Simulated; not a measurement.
Consider the cleavage of the B–Si bond: `B[Si@@H]1C[C@H]1F` + `OCO[SiH3]` → `BOCO[SiH3]` + `FC1C[SiH2]1`.

Gas-phase electronic energies from the program, PBE0-D4/def2-TZVP geometries. CCSD(T)/CBS adds triple-zeta CCSD(T) − MP2 to the extrapolated MP2 energy (def2 sets, frozen cores). DFT in def2-TZVPP. One conformer a species, not always the lowest.

`B[Si@@H]1C[C@H]1F`:

Z-matrix (Å, degrees):
```
Si
C 1 1.905
C 1 1.924 2 45.4
B 1 1.949 2 118.9 3 -97.6
H 1 1.479 2 111.6 3 99.7
H 2 1.086 1 113.4 3 -109.0
H 2 1.084 1 119.4 3 111.0
F 3 1.365 1 118.5 2 108.6
H 3 1.085 1 118.5 2 -111.1
H 4 1.194 1 123.8 2 -160.0
H 4 1.196 1 117.4 2 21.6
```

`OCO[SiH3]`:

Z-matrix (Å, degrees):
```
C
O 1 1.405
O 1 1.381 2 110.1
H 1 1.095 2 110.7 3 -117.0
H 1 1.101 2 108.9 3 122.7
Si 2 1.645 1 124.2 3 174.7
H 3 0.962 1 108.3 2 61.2
H 6 1.490 2 110.9 1 60.8
H 6 1.480 2 106.4 1 -179.3
H 6 1.489 2 110.7 1 -59.2
```

`BOCO[SiH3]`:

```xyz
12

B     0.218    2.226   -0.401
O     0.516    1.027    0.131
C    -0.441    0.272    0.844
O    -0.846   -0.820    0.101
Si    0.193   -1.989   -0.448
H    -0.875    2.698   -0.236
H     1.082    2.776   -1.016
H     0.040   -0.044    1.776
H    -1.321    0.887    1.054
H     1.171   -2.324    0.623
H     0.924   -1.553   -1.663
H    -0.660   -3.157   -0.766
```

`FC1C[SiH2]1`:

```xyz
9

F     1.711   -1.016    0.474
C     0.364   -0.792    0.341
C    -0.125    0.595    0.734
Si   -0.361    0.191   -1.067
H    -0.206   -1.622    0.754
H     0.679    1.303    0.918
H    -0.926    0.661    1.464
H    -1.688   -0.181   -1.602
H     0.551    0.860   -2.015
```

Question: Is it downhill or uphill in electronic energy at CCSD(T)/CBS, and by how much? (Best estimate.)

Answer: the program gave: Downhill: ΔE = -1.52 eV.

Question: What do these levels give: B2PLYP, r2SCAN, SCS-MP2/def2-TZVPP, CCSD/def2-TZVPP, CCSD(T)/def2-TZVPP, HF/def2-QZVPP? (Best estimate.)

Answer: the program gave: B2PLYP -1.55, r2SCAN -1.38, SCS-MP2/def2-TZVPP -1.61, CCSD/def2-TZVPP -1.56, CCSD(T)/def2-TZVPP -1.52, HF/def2-QZVPP -1.75 eV.

Largest T1 diagnostic among the species: 0.017.

From PBE to PBE0 (25 % exact exchange), in def2-TZVPP and without D4, ΔE moves by −0.10 eV. In def2-TZVPP, CCSD(T) changes the Hartree–Fock value by +0.22 eV (the triples alone add +0.04 eV) and MP2 changes it by +0.17 eV.

Wall-clock times of runs on species here (9 to 12 atoms): PBE0-D4/def2-TZVPP single point (4 runs), 2.3 to 3.5 s each; MP2/def2-QZVPP single point (4 runs), 18 to 26 s each; PBE0-D4/def2-TZVP relaxation (4 runs), 26 to 36 s each; CCSD(T)/def2-TZVPP single point (4 runs), 76 s to 2.3 min each; PBE0-D4/def2-TZVP vibrational analysis (3 runs), 2 to 3.2 min each. They ran on 2 to 4 threads of Arm Neoverse V1 or Arm Neoverse V2 (where recorded). Some hosts were shared, and the program was a development build.
